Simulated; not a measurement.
CHFGeO, SMILES `O=[CH][Ge][F]` (charge 0, multiplicity 1).

Cartesian coordinates (Å):
SMILES: O=[CH][Ge][F]
```xyz
5

O     -1.7300    -0.5957     0.2610
C     -0.7055    -0.0569    -0.0840
Ge     1.0763    -0.5028     0.9225
F      2.0678     0.4917    -0.1606
H     -0.7086     0.6637    -0.9389
```
Charge 0, multiplicity 1.

Question: Give the natural occupations of the active orbitals, the CASSCF energy and the corrected energy for frozen-core fic-MRCISD+Q@CASSCF(6e,6o)/cc-pVTZ // B3LYP-D3(BJ)/def2-TZVP run with an electronic-structure code.

Answer: 
* **natural occupations**: 1.98, 1.98, 1.94, 0.06, 0.02, 0.02
* **CASSCF energy**: -2288.3364 Ha
* **corrected energy**: -2289.0414 Ha
* **weight of the reference**: 0.882
